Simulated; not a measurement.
Pu2+, 92 electrons, occupied as [Rn] 5f6. Calculated with a radial shooting solver on a logarithmic mesh with Libxc functionals: Dirac Kohn-Sham, LDA (Slater exchange, VWN5 correlation), spin-unpolarised, spherical densities, finite nucleus; open shells are shared between the two j in proportion to 2j + 1; Fermi nuclear charge, rms radius 5.8948 fm.

Spin-orbit splittings of the eigenvalues, e(l+1/2) - e(l-1/2), with zeta = 2 splitting/(2l+1) and mean radii in bohr:

shell  occ.  splitting (eV)  zeta (eV)  <r> j=l-1/2  <r> j=l+1/2
2p        6            4256       2838      0.04414      0.05464
3p        6           986.1      657.4       0.1337       0.1526
3d       10           197.9      79.16       0.1313       0.1369
4p        6           260.1      173.4       0.3071       0.3443
4d       10           47.55      19.02       0.3400       0.3510
4f       14           12.63      3.607       0.3380       0.3434
5p        6           63.59      42.39       0.6635       0.7437
5d       10           9.443      3.777       0.8283       0.8568
5f        6           1.038     0.2965        1.365        1.412
6p        6           10.02      6.679        1.588        1.837

Cost: the calculation behind this took 0.19 s of wall time on one thread (processor not recorded).
